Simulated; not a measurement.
Frontier orbitals of C$_{2}$H$_{2}$BNSe (`B1N=C=C[Se]1`).

Charge 0, multiplicity 1. Correlated methods include outer-core shells of Se, which these sets cover unevenly. Scalar relativity is left out up to krypton. Geometry: relaxed with PBE0-D4/def2-TZVP. Basis def2-TZVPP.

```json
{"functional": "B3LYP", "HOMO (eV)": "-6.52", "LUMO (eV)": "-2.86"}
```

(1) Give HOMO and LUMO (eV) with LDA (SPW92), PBE, revPBE, BLYP, r2SCAN, B97M-V, PBE0, r2SCANh, r2SCAN0, HSE06 (plane-wave form), BHLYP, CAM-B3LYP, LC-ωPBE, ωB97X-V, ωB97M-V, HF. (Best estimate.)

Results:

(1) The calculation gave: 
```
             functional   HOMO   LUMO
            LDA (SPW92)  -5.91  -3.84
                    PBE  -5.71  -3.60
                 revPBE  -5.64  -3.50
                   BLYP  -5.54  -3.46
                 r2SCAN  -5.88  -3.42
                 B97M-V  -5.86  -3.27
                   PBE0  -6.73  -2.63
                r2SCANh  -6.27  -3.07
                r2SCAN0  -6.85  -2.53
HSE06 (plane-wave form)  -6.34  -3.02
                  BHLYP  -7.59  -1.54
              CAM-B3LYP  -7.97  -1.49
                LC-ωPBE  -9.28  -0.31
                ωB97X-V  -8.92  -0.40
                ωB97M-V  -8.83  -0.50
                     HF  -8.88   1.17
```

B3LYP here is the variant with VWN-RPA as its local correlation; programs differ in this. LC-ωPBE has ω = 0.4 bohr⁻¹.

Wall-clock times of runs on this molecule (7 atoms): LC-wPBE/def2-TZVPP single point, 3.8 s; PBE0-D4/def2-TZVPP single point, 4.2 s; wB97X-V/def2-TZVPP single point, 12 s; wB97M-V/def2-TZVPP single point, 17 s; PBE0-D4/def2-TZVP relaxation, 41 s; PBE0-D4/def2-TZVP vibrational analysis, 2.8 min. They ran on 2 threads of Arm Neoverse V2. The hosts were shared with other jobs. The program was a development build.
